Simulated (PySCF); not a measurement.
Radial density of Es⁶²⁺ (einsteinium, charge +62)

UHF, [Kr] 4d1, 2D determinant. Calculation: PySCF 2.14, in an uncontracted even-tempered set (18 s from 9.8 bohr⁻², ratio 2.5; 14 p from 13 bohr⁻², ratio 2.5; 8 d from 13 bohr⁻², ratio 2.5; 4 f from 52 bohr⁻², ratio 2.7; 3 g from 77 bohr⁻², ratio 2.7); scalar relativity by spin-free X2C-1e.

| r (bohr) | 4πr²ρ (e/bohr) | 4πr²(ρα − ρβ) |
| --- | --- | --- |
| 0.0109 | 138.6 | 0.0025 |
| 0.0183 | 133.3 | 0.0309 |
| 0.0308 | 189.5 | 0.2603 |
| 0.0517 | 166.1 | 1.2667 |
| 0.0870 | 162.6 | 1.9954 |
| 0.146 | 125.9 | -0.0185 |
| 0.246 | 55.00 | 4.6663 |
| 0.414 | 11.92 | 1.3180 |
| 0.697 | 0.03179 | 0.0059 |

Densities and radii are taken from the X2C orbitals without a picture-change correction, which distorts them close to the nucleus.

Spin-orbit coupling, absent here, splits the open shell strongly.

(1) Where is the radial spin density 4πr²(ρα − ρβ) most negative, and why is it negative at all?

Results:

(1) Around r = 0.146 bohr, down to -0.0185 e/bohr: exchange with the open shell polarises the paired shells in an unrestricted calculation.
